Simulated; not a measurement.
Reactions of CH$_{6}$FNOSi (`OCN[SiH2]F`).

Computed with an electronic-structure code on PBE0-D4/def2-TZVP structures; ΔE is electronic, products minus reactants. CBS: MP2 limit from def2 TZ/QZ plus the TZ coupled-cluster correction, frozen cores. This one scheme is used for every species. Functionals use def2-TZVPP. For Br outer-core shells are correlated without core-valence functions, which leaves a few kJ/mol of doubt a bond. Scalar relativity is left out up to krypton. Each species was taken in one conformer, which may not be the lowest.

```csv
reaction,PBE-D4 (kcal/mol),MP2/CBS(def2) (kcal/mol),CCSD(T)/CBS(def2) (kcal/mol)
`OCN[SiH2]F` + `FC(Br)Br` → `OCN[SiH2]Br` + `FC(F)Br`,7.5,11.6,10.3
`OCN[SiH2]F` + `CB(N)CCl` → `N[SiH2]NCO` + `CB(F)CCl`,19.1,20.4,19.7
`OCN[SiH2]F` + `NBF` → `OCNBF` + `N[SiH2]F`,2.1,1.4,1.5
`OCN[SiH2]F` + `BCCN` → `BC[SiH2]F` + `NCNCO`,10.9,13.3,13.0
`OCN[SiH2]F` + `N[Si@H](F)O[Si@@H](N)O` → `OCN[SiH2]O` + `N[Si@@H](F)O[Si@@H](N)F`,2.0,1.6,1.7
`OCN[SiH2]F` + `NC=C=O` → `O=C=CNCO` + `N[SiH2]F`,2.5,1.3,1.6
`OCN[SiH2]F` → `C[Si](N)(O)F`,-59.2,-65.9,-63.6
```

Largest T1 diagnostic: 0.015, for `NC=C=O`.

Wall-clock times of runs on species here: CCSD(T)/def2-TZVPP single point (19 runs), 3.1 s to 7.2 min each. They ran on 2 to 4 threads of various AMD EPYC, Arm Neoverse and Intel Xeon processors (where recorded), plus one NVIDIA H100 GPU for 3 of the runs. Some shared hosts and GPUs; development build.
